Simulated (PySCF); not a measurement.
Isomers of C6H9NO2, one GFN2-xTB conformer each. Single-point energies are computed at PBE0/pcSseg-1 (PySCF, gas phase, no added dispersion term), electronic only.

Question: Rank them by PBE0/pcSseg-1 energy, lowest first (kJ/mol).
A. `[H]/[N:1]=[CH:2]\[C@H:3]1[CH2:4][O:5][CH2:6][CH2:7][C:8]1=[O:9]` with N1–C2–C3–C4 101°, C2–C3–C4–O5 180°, C3–C4–O5–C6 -62°, C4–O5–C6–C7 61°, O5–C6–C7–C8 -57°
B. `[H]/[N:9]=[C:8]1\[C@@H:5]([C:3]([O:2][CH3:1])=[O:4])[CH2:6][CH2:7]1` with C1–O2–C3–O4 -2°, O2–C3–C5–C6 180°
C. `[CH2:1]=[CH:2][NH:3][C:4](=[O:5])/[CH:6]=[CH:7]/[O:8][CH3:9]` with C1–C2–N3–C4 180°, C2–N3–C4–O5 0°, N3–C4–C6–C7 180°, C6–C7–O8–C9 0°

Answer: B (0.0), C (9.0), A (22.2).

As drawn, the lowest has a four-membered ring and a C(=O)–O unit, which the highest lacks. Neighbours about 10 kJ/mol apart or less ([H]/N=C1/CC[C@@H]1C(=O)OC and C=CNC(=O)/C=C/OC) can change places with a better method, another conformer or zero-point energy. GFN2-xTB itself gives, in the same order: 0.0, 36.7, 36.2. Both levels put the same isomer lowest; measured from each level's own lowest isomer, the values differ by up to 27.7 kJ/mol (C=CNC(=O)/C=C/OC: 36.7 against 9.0).

Q: Which frontier levels, dipoles and rotational constants go with these structures?

A: 
```csv
SMILES,"HOMO (eV, PBE0/pcSseg-1)",LUMO (eV),dipole (D),"A, B, C (MHz)"
[H]/N=C1/CC[C@@H]1C(=O)OC,-7.30,-0.49,2.11,"2962, 1233, 978.1"
C=CNC(=O)/C=C/OC,-6.51,-0.86,4.80,"5001, 646.4, 574.5"
[H]/N=C\[C@H]1COCCC1=O,-7.21,-0.91,3.54,"2680, 1354, 987.0"
```

Cost: 3 timed runs behind this (PBE0/pcSseg-1 NMR shielding; inputs of 18 atoms) took 33 to 72 s of wall time each, on one thread of Arm Neoverse N1 or Arm Neoverse V1 (where recorded). Some hosts were shared with other jobs, which can slow a run.
